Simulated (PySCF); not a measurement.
Be(OMe)(NH2) (CH₅BeNO), SMILES C[O][Be][NH2]. Atoms are numbered in the order given.

```xyz
9

Be    -0.2393     0.4155     0.5609
O      0.4833     0.0337    -0.6006
C      0.7211    -0.9790    -1.5236
H      0.4574    -0.6486    -2.5546
H      1.7996    -1.2586    -1.5391
H      0.1383    -1.9063    -1.3105
N     -1.0015     0.8287     1.7925
H     -0.6957     0.6878     2.7576
H     -1.9250     1.2668     1.8023
```
Charge 0, spin multiplicity 1.

Coordinates come from a PBE-D3(BJ)/def2-SVP optimisation. One conformer was computed; it need not be the lowest.

Method: PBE/def2-TZVPD (PySCF).

Atomic charges (e):

```json
[
 {"atom": "Be1", "meta-Löwdin": "1.40", "IAO": "1.58"},
 {"atom": "O2", "meta-Löwdin": "(withheld)", "IAO": "-1.01"},
 {"atom": "C3", "meta-Löwdin": "(withheld)", "IAO": "-0.19"},
 {"atom": "H4", "meta-Löwdin": "0.10", "IAO": "0.13"},
 {"atom": "H5", "meta-Löwdin": "0.10", "IAO": "0.13"},
 {"atom": "H6", "meta-Löwdin": "0.09", "IAO": "0.12"},
 {"atom": "N7", "meta-Löwdin": "-1.09", "IAO": "-1.29"},
 {"atom": "H8", "meta-Löwdin": "(withheld)", "IAO": "0.26"},
 {"atom": "H9", "meta-Löwdin": "(withheld)", "IAO": "0.26"}
]
```

What belongs in the gaps? (The exact figures need the calculation; the answer reports its results.)


- O2, meta-Löwdin: -0.93
- C3, meta-Löwdin: -0.12
- H8, meta-Löwdin: 0.22
- H9, meta-Löwdin: 0.22
